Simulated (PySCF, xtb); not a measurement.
C3H7BO2, SMILES CB1OC[C@H]1O. One conformer was computed; it need not be the lowest.

Harmonic wavenumbers (cm⁻¹) from xtb 6.7.1 with GFN2-xTB at its own minimum, in rising order: 65, 149, 161, 245, 341, 401, 504, 585, 722, 853, 859, 914, 1005, 1042, 1094, 1122, 1123, 1152, 1229, 1249, 1302, 1345, 1379, 1453, 1473, 1478, 2856, 2952, 2972, 3025, 3041, 3054, 3521.

Problem. What does PySCF 2.14.0 with PBE-D3(BJ)/def2-SVP give at its own minimum? (An estimate is asked for; the answer gives what the named calculation found.)

Solution. 88, 147, 155, 260, 354, 397, 508, 585, 702, 796, 818, 873, 956, 994, 1061, 1117, 1129, 1149, 1208, 1222, 1276, 1339, 1377, 1391, 1402, 1443, 2915, 2964, 2968, 3041, 3045, 3079, 3682. Paired by order, the mean absolute difference is 27 cm⁻¹ and the zero-point energies are 63.9 and 63.5 kcal/mol.
